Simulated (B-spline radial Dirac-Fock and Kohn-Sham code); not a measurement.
# Compton profile of Cf¹⁵⁺

System: californium as Cf¹⁵⁺ in the configuration [Xe] 4f14 5d10 5f3 6s2.

Input of the calculation (task.json; shells as n, l, electrons):

```json
{"items": [{
  "Z": 98,
  "q": 15,
  "cfg": [[1, 0, 2], [2, 0, 2], [2, 1, 6], [3, 0, 2], [3, 1, 6], [3, 2, 10], [4, 0, 2], [4, 1, 6], [4, 2, 10], [4, 3, 14], [5, 0, 2], [5, 1, 6], [5, 2, 10], [5, 3, 3], [6, 0, 2]],
  "A": 251,
  "rrms": 5.8435,
  "do": ["scatter"],
  "s": [0.0, 0.09, 0.11, 0.13, 0.16, 0.18, 0.22, 0.26, 0.31, 0.36, 0.43, 0.51, 0.6, 0.72, 0.85, 1.0, 1.19, 1.41, 1.67, 1.98, 2.34, 2.77, 3.28],
  "pz": [0, 0.1, 0.14, 0.21, 0.3, 0.44, 0.63, 0.91, 1.3, 1.9, 2.8, 4.0, 5.8, 8.4, 12.0, 17.0, 25.0, 37.0, 53.0, 76.0, 110.0],
  "hv_scatter": [1000, 2000, 5000, 17479.3, 20000, 50000, 200000, 500000]
}]}
```

Command: `python xray_run.py task.json out`

Calculated with an atomic code on a B-spline grid, using the impulse approximation on Dirac-Fock densities. pz is in atomic units of momentum; subshell profiles are per electron, for a selection of subshells; open shells are spread over both j values by their weights.

```tsv
pz	J total	J 3p1/2	J 3d3/2	J 3d5/2	J 6s1/2
0	5.974	0.0308	0.0224	0.0233	0.368
0.14	5.960	0.0308	0.0224	0.0233	0.362
0.21	5.943	0.0308	0.0224	0.0233	0.355
0.3	5.913	0.0308	0.0224	0.0233	0.342
0.44	5.847	0.0308	0.0224	0.0233	0.315
0.63	5.730	0.0308	0.0224	0.0233	0.268
0.91	5.527	0.0308	0.0224	0.0233	0.192
1.3	5.243	0.0308	0.0224	0.0233	0.105
1.9	4.858	0.0308	0.0224	0.0233	0.0527
2.8	4.169	0.0307	0.0224	0.0233	0.0467
4	3.089	0.0305	0.0224	0.0233	0.0176
5.8	2.157	0.0296	0.0223	0.0232	0.00727
8.4	1.501	0.0266	0.0219	0.0227	0.00294
12	0.8790	0.0198	0.0201	0.0206	0.000924
17	0.4699	0.00978	0.0152	0.0151	0.000438
25	0.2134	0.00219	0.00710	0.00663	8.78e-05
37	0.08389	0.00110	0.00167	0.00142	4.78e-05
53	0.03209	0.000815	0.000246	0.000184	5.85e-06
76	0.01194	0.000300	2.34e-05	1.48e-05	2.64e-06
110	0.004295	6.99e-05	1.64e-06	< 1e-6	1.77e-06
```

J(0) = 5.974. The 6s1/2 subshell gives the largest part, 12 %.

Mean momentum ⟨p⟩ by subshell (a.u.): 1s1/2 127, 2s1/2 44.8, 2p1/2 57.8, 2p3/2 44.5, 3s1/2 21.9, 3p1/2 26.1, 3p3/2 22.1, 3d3/2 26.5, 3d5/2 25.4, 4s1/2 11.8, 4p1/2 13.3, 4p3/2 11.7, 4d3/2 13.2, 4d5/2 12.7, 4f5/2 14.1, 4f7/2 13.8, 5s1/2 6.16, 5p1/2 6.64, 5p3/2 5.93, 5d3/2 6.24, 5d5/2 6.03, 5f5/2 5.79, 5f7/2 5.71, 6s1/2 3.42.
